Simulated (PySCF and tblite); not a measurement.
The numbers below are computed, except where a source is named.
5 regioisomers of C5H5BrO2Si:

```tsv
isomer	SMILES
A	[O:1]=[c:2]1[o:3][cH:4][c:5]([Br:6])[cH:7][c:8]1[SiH3:9]
B	[O:1]=[c:2]1[cH:3][cH:4][c:5]([SiH3:6])[c:7]([Br:8])[o:9]1
C	[O:1]=[c:2]1[o:3][cH:4][cH:5][c:6]([SiH3:7])[c:8]1[Br:9]
D	[O:1]=[c:2]1[cH:3][c:4]([SiH3:5])[cH:6][c:7]([Br:8])[o:9]1
E	[O:1]=[c:2]1[o:3][c:4]([Br:5])[cH:6][cH:7][c:8]1[SiH3:9]
```

Each isomer is a Boltzmann average at 298.15 K over at most 2 conformers: GFN2-xTB geometries, energies PBE0/pcSseg-1 (D3(BJ) added where defined), GIAO shieldings PBE0/pcSseg-1, GFN2-xTB thermal terms. Programs: PySCF with density fitting and tblite.

Problem. What shifts does each isomer give (ppm)?

Solution. 
A: ¹H (against TMS): 7.82 (H4, 1H), 7.71 (H7, 1H). ¹³C (against TMS): 166.6 (C2), 161.4 (C4), 159.8 (C7), 131.1 (C8), 123.1 (C5). ²⁹Si (against TMS): -72.6 (Si9).

B: ¹H (against TMS): 7.43 (H4, 1H), 6.30 (H3, 1H). ¹³C (against TMS): 173.8 (C7), 163.2 (C2), 154.5 (C4), 119.2 (C3), 112.1 (C5). ²⁹Si (against TMS): -70.4 (Si6).

C: ¹H (against TMS): 7.62 (H4, 1H), 6.29 (H5, 1H). ¹³C (against TMS): 160.2 (C2), 157.9 (C6), 156.9 (C4), 146.6 (C8), 115.5 (C5). ²⁹Si (against TMS): -72.0 (Si7).

D: ¹H (against TMS): 6.45 (H3, 1H), 6.34 (H6, 1H). ¹³C (against TMS): 166.3 (C7), 161.6 (C2), 158.3 (C4), 127.0 (C3), 116.6 (C6). ²⁹Si (against TMS): -66.6 (Si5).

E: ¹H (against TMS): 7.67 (H7, 1H), 6.42 (H6, 1H). ¹³C (against TMS): 170.5 (C4), 167.2 (C2), 157.2 (C7), 124.1 (C8), 114.9 (C6). ²⁹Si (against TMS): -73.0 (Si9). H not on carbon is left out.

Spin–orbit effects of the heavy atoms on shieldings are missing. At a carbon that bears Br the missing effect is some 10 ppm, beside I tens of ppm. Unscaled ²⁹Si shifts at such levels can be off by tens of ppm; differences between conformers or isomers are more reliable. Shifts are unscaled: against experiment ¹³C can be off by 15 ppm or more and ¹H by 0.8 ppm.

The calculation behind this (14 atoms in its input) took 3.9 min (wall time) on one thread of AMD EPYC 7B13, with a peak memory of 1.1 GiB. The host was shared with other jobs.
